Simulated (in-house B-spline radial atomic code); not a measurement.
Settings and results of a run for No VI (No5+). Level of theory: scalar-relativistic (X2C) revTPSS, spin-polarised, spherical fractional occupations, Fermi nucleus of rms radius 5.89892 fm; calculated with a B-spline radial code for spherical atoms.

Command:
```bash
python run_scf.py task.json out
```
Settings (nuclear radius in fm, mass in u):
```
Z                102
configuration    [Rn] 5f11
hamiltonian      x2c
method           revtpss,revtpss
spin_polarised   True
nucleus          fermi
rms_radius       5.89892
atomic_mass      259.101
speed_of_light   137.035999084
```

Output (hartree, bohr):
```
 radial grid: 70 intervals, B-splines of order 8, outer radius 33.6842 bohr

 iter        energy (Eh)    residual
    1      -36590.394267    1.61e-01
    2      -36590.399453    2.40e-03
    3      -36590.399505    7.61e-04
    4      -36590.399507    3.36e-04
    5      -36590.399508    6.96e-05
    6      -36590.399508    3.33e-05
    7      -36590.399508    1.00e-05
    8      -36590.399508    5.64e-06
    9      -36590.399508    1.34e-06
   10      -36590.399508    4.44e-07

 total energy                    -36590.39951
 kinetic                           47863.4326
 electron-nucleus                 -97131.9970
 Hartree                           13265.1848
 exchange-correlation               -587.0199

 orbital      occ     eigenvalue          <r>       <r^2>       <1/r>       r_max
 1s up      1.000     -5486.1622    0.0106059 0.000166525     179.623    0.005503
 1s down    1.000     -5486.1622    0.0106059 0.000166525     179.623    0.005503
 2s up      1.000     -1070.0421    0.0475387  0.00275743     43.8133     0.04057
 2s down    1.000     -1070.0416    0.0475386  0.00275742     43.8134     0.04057
 2p up      3.000      -862.4144    0.0458814  0.00260525     28.6107     0.03505
 2p down    3.000      -862.4138    0.0458813  0.00260523     28.6108     0.03505
 3s up      1.000      -280.6932     0.125263   0.0181391     15.0975      0.1167
 3s down    1.000      -280.6758     0.125259    0.018138     15.0983      0.1167
 3p up      3.000      -224.1361     0.131314    0.020147     11.1549      0.1213
 3p down    3.000      -224.1166     0.131309   0.0201457     11.1555      0.1213
 3d up      5.000      -178.5019     0.121512   0.0172568     9.85575      0.1002
 3d down    5.000      -178.4857     0.121506   0.0172552     9.85621      0.1002
 4s up      1.000       -77.4671     0.270047   0.0825217     6.29631      0.2591
 4s down    1.000       -77.4555     0.270064   0.0825298      6.2953      0.2591
 4p up      3.000       -58.9499      0.29391   0.0982742     4.95483      0.2803
 4p down    3.000       -58.9404     0.293911   0.0982702     4.95445      0.2803
 4d up      5.000       -41.7776     0.305686    0.107497     4.35689      0.2844
 4d down    5.000       -41.7661     0.305662    0.107472     4.35684      0.2844
 5s up      1.000       -19.8834     0.546521    0.334134     2.80708      0.5252
 5s down    1.000       -19.8308      0.54602    0.333541     2.81106      0.5249
 5p up      3.000       -13.8727     0.617227    0.427734     2.26352       0.586
 5p down    3.000       -13.8061     0.616571    0.426885     2.26698      0.5855
 4f up      7.000       -25.3015      0.29483    0.100789     3.99355      0.2422
 4f down    7.000       -25.2822     0.294795     0.10075      3.9936      0.2423
 5d up      5.000        -7.9700     0.712211    0.575488     1.88043      0.6545
 5d down    5.000        -7.8919     0.711685    0.574883     1.88296      0.6536
 6s up      1.000        -4.7148      1.16527     1.51222     1.18771       1.082
 6s down    1.000        -4.6510      1.17054     1.52612     1.18053       1.085
 6p up      3.000        -3.1845      1.40983     2.21807    0.926689       1.286
 6p down    3.000        -3.1406      1.41889     2.24657    0.918934       1.291
 5f up      7.000        -2.6874     0.944919      1.0537     1.38334      0.7708
 5f down    4.000        -2.6098     0.950859     1.06982     1.37777      0.7703

 Slater integrals (Eh)
   F0(6p up,6p up)               0.637620
   F2(6p up,6p up)               0.351435
   F0(6p up,6p down)             0.635622
   F2(6p up,6p down)             0.350458
   F0(6p up,5f up)               0.731081
   F2(6p up,5f up)               0.314602
   G2(6p up,5f up)               0.182806
   G4(6p up,5f up)               0.139818
   F0(6p up,5f down)             0.729851
   F2(6p up,5f down)             0.314728
   F0(6p down,6p down)           0.633648
   F2(6p down,6p down)           0.349514
   F0(6p down,5f up)             0.727593
   F2(6p down,5f up)             0.312046
   F0(6p down,5f down)           0.726381
   F2(6p down,5f down)           0.312193
   G2(6p down,5f down)           0.182902
   G4(6p down,5f down)           0.139429
   F0(5f up,5f up)               0.957944
   F2(5f up,5f up)               0.482956
   F4(5f up,5f up)               0.318490
   F6(5f up,5f up)               0.235098
   F0(5f up,5f down)             0.955226
   F2(5f up,5f down)             0.480871
   (list cut)
```

Cost of the run: 0.8 s on 1 thread of Arm Neoverse V1, with other jobs on the host.

One-electron X2C: radii and densities carry no picture-change correction, so inner-shell <1/r> comes out high (for 1s by about 2 % at Z = 33, 5 % at 54, 10 % at 75, 30 % at 118) and <r> low.
